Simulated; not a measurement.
`C=NB(F)F` + CH₄ → `C=NB(C)F` + H–F at 700 K and 1 bar (formal exchange of groups at a B–F bond).

Isolated molecules relaxed with PBE0-D4/def2-TZVP; ΔE leaves out vibrations. CCSD(T)/CBS is the MP2 limit (def2-TZVPP, def2-QZVPP) plus CCSD(T) − MP2 in def2-TZVPP, frozen cores. This one scheme is used for every species. Each species was taken in one conformer, which may not be the lowest.

| species | CCSD(T)/CBS energy (Eh) | H − E (kJ/mol) | S (J/(mol·K)) |
| --- | --- | --- | --- |
| `C=NB(F)F` | -318.45710 | 161.8 | 384.8 |
| CH₄ | -40.46206 | 145.9 | 224.0 |
| `C=NB(C)F` | -258.47400 | 264.5 | 431.3 |
| H–F | -100.39570 | 45.2 | 198.5 |

H − E and S are ideal-gas, rigid-rotor, harmonic terms from PBE0-D4/def2-TZVP, for one conformer and one mirror image of each species. 1 Eh = 2625.50 kJ/mol, R = 8.31446 J/(mol·K).

Problem. By hand: ΔE, ΔH, ΔS and ΔG.

Solution. ΔE = (-258.47400) + (-100.39570) − (-318.45710) − (-40.46206) = 0.04946 Eh = 129.9 kJ/mol. Δ(H − E) = 264.5 + 45.2 − 161.8 − 145.9 = 2.0, so ΔH = 131.9 kJ/mol. ΔS = 431.3 + 198.5 − 384.8 − 224.0 = 21.0 J/(mol·K). ΔG = 131.9 − 700 × (21.0)/1000 = 117.2 kJ/mol.

Problem. By hand: the equilibrium constant, and the temperature at which ΔG would vanish if ΔH and ΔS stayed fixed.

Solution. log₁₀ K = −ΔG/(RT ln 10) = -8.7. ΔG = 0 at ΔH/ΔS = 6281 K, far beyond where these terms or the molecules hold.

ΔH outweighs TΔS. A doubt of 5 kJ/mol in ΔE shifts log₁₀ K by 0.4 here. Other conformers and mirror images would add mixing entropy, several J/(mol·K) or more a flexible species. These are equilibria of isolated gas molecules and say nothing of rates. Largest T1 diagnostic: 0.013 (customary marks: 0.02 for closed shells, 0.045 for open ones).

Wall times of runs on species here (2 to 10 atoms): PBE0-D4/def2-TZVPP single point (4 runs), 0.15 to 2.7 s each; CCSD(T)/def2-QZVPP single point (2 runs), 0.75 to 4.8 s each; PBE0-D4/def2-TZVP relaxation (4 runs), 0.76 to 67 s each; MP2/def2-QZVPP single point (2 runs), 14 to 22 s each; CCSD(T)/def2-TZVPP single point (4 runs), 0.25 s to 2 min each; PBE0-D4/def2-TZVP vibrational analysis (4 runs), 1.2 s to 2.3 min each. They ran on 2 threads of AMD EPYC 7B13 or Arm Neoverse V2 (where recorded). Some hosts were shared, and the program was a development build.
